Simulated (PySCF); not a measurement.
Atoms are numbered as in `[CH:1]#[C:2][C:3]#[C:4][B:5]([Cl:6])[Cl:7]` (H(Xn): hydrogen on atom n).

Geometry: PBE0-D3(BJ)/def2-SVP; GIAO absolute shieldings from PySCF 2.14, gas phase, non-relativistic, averaged over equivalent atoms.

At PBE0/cc-pVDZ (111 basis functions, 10 s wall time on 1 thread of an Arm Neoverse V1, shared host):
| atoms | σ (ppm) |
| --- | --- |
| C3 | 95.9 |
| C1 | 113.5 |
| C4 | 122.1 |
| C2 | 131.2 |
| B5 | 71.0 |
| Cl6/Cl7 | 701.0 |
| H(C1) | 28.69 |

Task: Predict the values at wB97X-D/pcSseg-2 on the same geometry.

Result: 
```csv
atoms,σ at wB97X-D/pcSseg-2,change
C3,71.7,-24.2
C1,94.9,-18.6
C4,105.1,-17.0
C2,112.7,-18.5
B5,54.6,-16.4
Cl6/Cl7,662.8,-38.2
H(C1),28.70,+0.01
```

The largest change is at Cl6/Cl7 (chlorine bonded to B). Cost: 280 basis functions, 52 s wall time on 1 thread of an Arm Neoverse V1, shared host. The order of the carbon signals is the same at both levels.

A carbon bonded to boron is broadened by the quadrupolar boron nucleus and is often missing from a measured spectrum.
